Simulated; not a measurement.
## Molecular dynamics of C$_{2}$H$_{7}$NOSi

Input:

```yaml
crystal:
  periodic: [false, false, false]
  atoms:
    - { symbol: C, position_ang: [-1.478873, 0.707234, 0.403876] }
    - { symbol: C, position_ang: [-0.62454, -0.280157, 0.799105] }
    - { symbol: O, position_ang: [-0.993122, -1.159059, 1.870177] }
    - { symbol: "N", position_ang: [0.647849, -0.622979, 0.17972] }
    - { symbol: Si, position_ang: [1.162496, 0.255962, -1.291531] }
    - { symbol: H, position_ang: [-2.486701, 0.776492, 0.832215] }
    - { symbol: H, position_ang: [-1.179883, 1.467684, -0.327619] }
    - { symbol: H, position_ang: [-0.316476, -1.935433, 1.72148] }
    - { symbol: H, position_ang: [1.404716, -0.667908, 0.919484] }
    - { symbol: H, position_ang: [1.319484, 1.696659, -1.087864] }
    - { symbol: H, position_ang: [0.168152, 0.017406, -2.326979] }
    - { symbol: H, position_ang: [2.453697, -0.311202, -1.658164] }
basis:
  gaussian: { orbitals: STO-3G }
hamiltonian:
  xc: revpbe
  dispersion: d4
md:
  timestep: 0.25
  n_steps: 400
  ensemble: nve
  temperature: 400.0
  initial_velocities: maxwell_boltzmann
  seed: 400005
  masses: [{ species: H, mass: 2.014 }]
scf:
  lower_state_search: "off"
```

Run as:

```bash
$ dft run input.yaml --threads 1 --pin off --max-ram 2048MiB --backend cpu --events-out ev --progress --plain --runs-dir out
```

It starts from a relaxed structure.

Output, in part (step lines, the closing report, with atoms numbered from 0):

```
md step     0: t =     0.00 fs  T =   400.0 K  F+E_penalty+E_count = -13434.51446037 eV  E_kin = 0.517040 eV  conserved = -13433.99742038 eV  (14 SCF iters)
md step     1: t =     0.25 fs  T =   398.6 K  F+E_penalty+E_count = -13434.51264526 eV  E_kin = 0.515231 eV  conserved = -13433.99741420 eV  (14 SCF iters)
md step     2: t =     0.50 fs  T =   394.4 K  F+E_penalty+E_count = -13434.50715514 eV  E_kin = 0.509756 eV  conserved = -13433.99739940 eV  (14 SCF iters)
md step     3: t =     0.75 fs  T =   387.5 K  F+E_penalty+E_count = -13434.49821851 eV  E_kin = 0.500841 eV  conserved = -13433.99737703 eV  (14 SCF iters)
md step     4: t =     1.00 fs  T =   378.2 K  F+E_penalty+E_count = -13434.48618324 eV  E_kin = 0.488834 eV  conserved = -13433.99734877 eV  (14 SCF iters)
md step     5: t =     1.25 fs  T =   366.8 K  F+E_penalty+E_count = -13434.47149482 eV  E_kin = 0.474179 eV  conserved = -13433.99731585 eV  (13 SCF iters)
md step     6: t =     1.50 fs  T =   353.9 K  F+E_penalty+E_count = -13434.45467279 eV  E_kin = 0.457393 eV  conserved = -13433.99727944 eV  (13 SCF iters)
md step     7: t =     1.75 fs  T =   339.7 K  F+E_penalty+E_count = -13434.43628683 eV  E_kin = 0.439044 eV  conserved = -13433.99724250 eV  (13 SCF iters)
[... lines left out ...]
md step   397: t =    99.25 fs  T =   137.8 K  F+E_penalty+E_count = -13434.17529875 eV  E_kin = 0.178177 eV  conserved = -13433.99712127 eV  (15 SCF iters)
md step   398: t =    99.50 fs  T =   133.0 K  F+E_penalty+E_count = -13434.16902463 eV  E_kin = 0.171919 eV  conserved = -13433.99710604 eV  (15 SCF iters)
md step   399: t =    99.75 fs  T =   129.1 K  F+E_penalty+E_count = -13434.16391710 eV  E_kin = 0.166823 eV  conserved = -13433.99709448 eV  (15 SCF iters)
md step   400: t =   100.00 fs  T =   126.2 K  F+E_penalty+E_count = -13434.16016159 eV  E_kin = 0.163075 eV  conserved = -13433.99708682 eV  (13 SCF iters)
Total energy: -13434.16019148 eV, -493.6962810362 hartree
Atom 0 at    -1.459584     0.794934     0.510836 Å, force     1.652668     0.800904    -0.766957 eV/Å
Atom 1 at    -0.586138    -0.240933     0.790961 Å, force    -1.913687     1.818158     0.075082 eV/Å
Atom 2 at    -1.043190    -1.273608     1.633370 Å, force     0.280344    -1.000538     0.468224 eV/Å
Atom 3 at     0.760392    -0.451557     0.339470 Å, force     0.049083    -0.445318    -0.672115 eV/Å
Atom 4 at     1.109206     0.139480    -1.290629 Å, force     1.297264     0.996472    -1.021087 eV/Å
Atom 5 at    -2.440457     0.784275     0.982644 Å, force    -0.506757     0.016499    -0.038104 eV/Å
Atom 6 at    -1.145465     1.739609    -0.065219 Å, force    -0.430540    -1.574398     0.867063 eV/Å
Atom 7 at    -0.215253    -1.909472     1.530073 Å, force    -0.329188    -0.003011     0.173580 eV/Å
Atom 8 at     1.418478    -0.095736     1.070820 Å, force     0.530719     0.132722     0.249676 eV/Å
Atom 9 at     1.138758     1.599797    -1.456173 Å, force     0.039318    -0.033950     0.401809 eV/Å
Atom 10 at     0.093185    -0.212769    -2.292067 Å, force     0.292759    -0.646607     0.416237 eV/Å
Atom 11 at     2.527833    -0.276866    -1.529275 Å, force    -0.961983    -0.060933    -0.153407 eV/Å
Dipole moment:     0.402470    -0.051870    -0.035004 e Å
```

The steps, from the saved trajectory:

```json
{"time (fs)": "0.0", "T (K)": "400", "potential energy less start (eV)": "0.000", "conserved less start (meV/atom)": "0.00"}
{"time (fs)": "3.2", "T (K)": "253", "potential energy less start (eV)": "0.190", "conserved less start (meV/atom)": "0.03"}
{"time (fs)": "6.5", "T (K)": "201", "potential energy less start (eV)": "0.257", "conserved less start (meV/atom)": "0.02"}
{"time (fs)": "9.8", "T (K)": "155", "potential energy less start (eV)": "0.317", "conserved less start (meV/atom)": "0.03"}
{"time (fs)": "13.0", "T (K)": "161", "potential energy less start (eV)": "0.310", "conserved less start (meV/atom)": "0.01"}
{"time (fs)": "16.2", "T (K)": "165", "potential energy less start (eV)": "0.304", "conserved less start (meV/atom)": "0.03"}
{"time (fs)": "19.5", "T (K)": "258", "potential energy less start (eV)": "0.183", "conserved less start (meV/atom)": "0.01"}
{"time (fs)": "22.8", "T (K)": "195", "potential energy less start (eV)": "0.265", "conserved less start (meV/atom)": "0.03"}
{"time (fs)": "26.0", "T (K)": "263", "potential energy less start (eV)": "0.177", "conserved less start (meV/atom)": "0.01"}
{"time (fs)": "29.2", "T (K)": "229", "potential energy less start (eV)": "0.221", "conserved less start (meV/atom)": "0.02"}
{"time (fs)": "32.5", "T (K)": "184", "potential energy less start (eV)": "0.279", "conserved less start (meV/atom)": "0.02"}
{"time (fs)": "35.8", "T (K)": "176", "potential energy less start (eV)": "0.290", "conserved less start (meV/atom)": "0.03"}
{"time (fs)": "39.0", "T (K)": "249", "potential energy less start (eV)": "0.195", "conserved less start (meV/atom)": "0.01"}
{"time (fs)": "42.2", "T (K)": "209", "potential energy less start (eV)": "0.247", "conserved less start (meV/atom)": "0.03"}
{"time (fs)": "45.5", "T (K)": "227", "potential energy less start (eV)": "0.224", "conserved less start (meV/atom)": "0.01"}
{"time (fs)": "48.8", "T (K)": "162", "potential energy less start (eV)": "0.307", "conserved less start (meV/atom)": "0.02"}
{"time (fs)": "52.0", "T (K)": "148", "potential energy less start (eV)": "0.325", "conserved less start (meV/atom)": "0.02"}
{"time (fs)": "55.2", "T (K)": "170", "potential energy less start (eV)": "0.298", "conserved less start (meV/atom)": "0.02"}
{"time (fs)": "58.5", "T (K)": "249", "potential energy less start (eV)": "0.196", "conserved less start (meV/atom)": "0.01"}
{"time (fs)": "61.8", "T (K)": "217", "potential energy less start (eV)": "0.237", "conserved less start (meV/atom)": "0.03"}
{"time (fs)": "65.0", "T (K)": "258", "potential energy less start (eV)": "0.183", "conserved less start (meV/atom)": "0.01"}
{"time (fs)": "68.2", "T (K)": "202", "potential energy less start (eV)": "0.256", "conserved less start (meV/atom)": "0.02"}
{"time (fs)": "71.5", "T (K)": "169", "potential energy less start (eV)": "0.299", "conserved less start (meV/atom)": "0.02"}
{"time (fs)": "74.8", "T (K)": "107", "potential energy less start (eV)": "0.379", "conserved less start (meV/atom)": "0.03"}
{"time (fs)": "78.0", "T (K)": "144", "potential energy less start (eV)": "0.330", "conserved less start (meV/atom)": "0.01"}
{"time (fs)": "81.2", "T (K)": "128", "potential energy less start (eV)": "0.352", "conserved less start (meV/atom)": "0.03"}
{"time (fs)": "84.5", "T (K)": "258", "potential energy less start (eV)": "0.184", "conserved less start (meV/atom)": "0.01"}
{"time (fs)": "87.8", "T (K)": "271", "potential energy less start (eV)": "0.167", "conserved less start (meV/atom)": "0.02"}
{"time (fs)": "91.0", "T (K)": "227", "potential energy less start (eV)": "0.224", "conserved less start (meV/atom)": "0.01"}
{"time (fs)": "94.2", "T (K)": "141", "potential energy less start (eV)": "0.335", "conserved less start (meV/atom)": "0.03"}
{"time (fs)": "97.5", "T (K)": "177", "potential energy less start (eV)": "0.288", "conserved less start (meV/atom)": "0.01"}
```

All steps were run. The conserved energy stayed within 0.032 meV per atom of its start (net change 0.028 meV per atom), so the integration is sound. The temperature averaged 0.47 of the 400 K drawn at the start: a run that starts near a minimum puts about half its kinetic energy into the potential. A run of 0.1 ps of so small a system gives no equilibrium averages. Limits of this set-up: minimal basis.

The same pairs are bonded in the first frame and the last. Pairs count as bonded within 1.25 times the sum of covalent radii (0.12 Å more for H–H).

Last frame:

```xyz
12
Properties=species:S:1:pos:R:3
C -1.460 0.795 0.511
C -0.586 -0.241 0.791
O -1.043 -1.274 1.633
N 0.760 -0.452 0.340
Si 1.109 0.140 -1.291
H -2.441 0.784 0.983
H -1.145 1.740 -0.065
H -0.215 -1.909 1.530
H 1.419 -0.096 1.071
H 1.139 1.600 -1.456
H 0.093 -0.213 -2.292
H 2.528 -0.277 -1.529
```

The run took 11 min on 1 thread of Arm Neoverse V1 (shared host), peak memory 0.083 GiB.
